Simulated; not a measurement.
Values are calculated unless marked as measured or tabulated.
Neutral scandium, configuration [Ar] 3d1 4s2. Code: a radial shooting solver on a logarithmic mesh with Libxc functionals. Model: scalar-relativistic Kohn-Sham, PBE, spin-polarised, spherical densities, finite nucleus; open shells are filled with parallel spins first; Fermi nuclear charge, rms radius 3.5459 fm.

X-ray form factor f0, the Fourier transform of the density (f0(0) = 21):

sin(theta)/lambda (1/angstrom)  f0 (electrons)
0.05                                    20.167
0.1                                     18.397
0.15                                    16.640
0.2                                     15.107
0.25                                    13.715
0.3                                     12.425
0.4                                     10.246
0.5                                      8.703
0.6                                      7.687
0.8                                      6.449
1                                        5.490
1.25                                     4.340
1.5                                      3.350
2                                        2.092

Cost: the run behind this took 0.19 s on one thread (processor not recorded).
